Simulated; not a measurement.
The erbium ion Er+, 67 electrons, occupied as [Xe] 4f12 6s1.

All-electron calculation, Dirac Kohn-Sham, SOGGA, spin-unpolarised, spherical densities, point nucleus; open shells fill j = l - 1/2 first. Program: a radial shooting solver on a logarithmic mesh with Libxc functionals.

Energy parts (Ry):
total: -26189.5980
kinetic: 28911.3098
electron-nucleus: -64787.0678
Hartree: 10234.9153
exchange-correlation: -548.7554

Orbitals (lengths in bohr, moments of r in powers of bohr; r(max) is where P^2 peaks):
1s1/2: occ. 2; eigenvalue (Ry) -4210.913; r(max) 0.01286; <1/r> 77.56; <r^2> 0.0005681
2s1/2: occ. 2; eigenvalue (Ry) -707.4082; r(max) 0.07343; <1/r> 18.65; <r^2> 0.008778
2p1/2: occ. 2; eigenvalue (Ry) -673.8319; r(max) 0.05513; <1/r> 18.62; <r^2> 0.006332
2p3/2: occ. 4; eigenvalue (Ry) -606.4785; r(max) 0.06135; <1/r> 16.15; <r^2> 0.007551
3s1/2: occ. 2; eigenvalue (Ry) -158.8369; r(max) 0.2075; <1/r> 6.824; <r^2> 0.05797
3p1/2: occ. 2; eigenvalue (Ry) -144.1067; r(max) 0.1950; <1/r> 6.740; <r^2> 0.05365
3p3/2: occ. 4; eigenvalue (Ry) -129.9621; r(max) 0.2080; <1/r> 6.108; <r^2> 0.06050
3d3/2: occ. 4; eigenvalue (Ry) -104.7653; r(max) 0.1642; <1/r> 5.994; <r^2> 0.04765
3d5/2: occ. 6; eigenvalue (Ry) -101.6733; r(max) 0.1678; <1/r> 5.840; <r^2> 0.04955
4s1/2: occ. 2; eigenvalue (Ry) -31.68995; r(max) 0.4744; <1/r> 2.855; <r^2> 0.2919
4p1/2: occ. 2; eigenvalue (Ry) -25.80632; r(max) 0.4765; <1/r> 2.746; <r^2> 0.3049
4p3/2: occ. 4; eigenvalue (Ry) -22.61964; r(max) 0.5043; <1/r> 2.527; <r^2> 0.3430
4d3/2: occ. 4; eigenvalue (Ry) -12.93772; r(max) 0.5070; <1/r> 2.305; <r^2> 0.3877
4d5/2: occ. 6; eigenvalue (Ry) -12.35883; r(max) 0.5160; <1/r> 2.251; <r^2> 0.4028
5s1/2: occ. 2; eigenvalue (Ry) -4.28856; r(max) 1.114; <1/r> 1.064; <r^2> 1.773
5p1/2: occ. 2; eigenvalue (Ry) -2.70392; r(max) 1.217; <1/r> 0.9313; <r^2> 2.287
5p3/2: occ. 4; eigenvalue (Ry) -2.30886; r(max) 1.305; <1/r> 0.8532; <r^2> 2.665
4f5/2: occ. 6; eigenvalue (Ry) -0.74954; r(max) 0.5066; <1/r> 1.659; <r^2> 0.9190
4f7/2: occ. 6; eigenvalue (Ry) -0.66997; r(max) 0.5121; <1/r> 1.629; <r^2> 0.9798
6s1/2: occ. 1; eigenvalue (Ry) -0.65498; r(max) 3.156; <1/r> 0.3461; <r^2> 14.88
5d3/2: occ. 0; eigenvalue (Ry) -0.49465; r(max) 1.935; <1/r> 0.4824; <r^2> 9.132
5d5/2: occ. 0; eigenvalue (Ry) -0.47402; r(max) 2.001; <1/r> 0.4650; <r^2> 9.782
6p1/2: occ. 0; eigenvalue (Ry) -0.41464; r(max) 3.944; <1/r> 0.2722; <r^2> 23.65
6p3/2: occ. 0; eigenvalue (Ry) -0.38411; r(max) 4.202; <1/r> 0.2560; <r^2> 26.57

The highest occupied level is 6s1/2 at -8.911 eV. Summed over all electrons, <r^2> = 52.60 bohr^2, which gives a Langevin (diamagnetic) susceptibility term of -41.7 x 10^-6 cm^3/mol. The density falls to 0.001 e/bohr^3 at r = 4.38 bohr.

The run behind this took 0.28 s on one thread (processor not recorded).
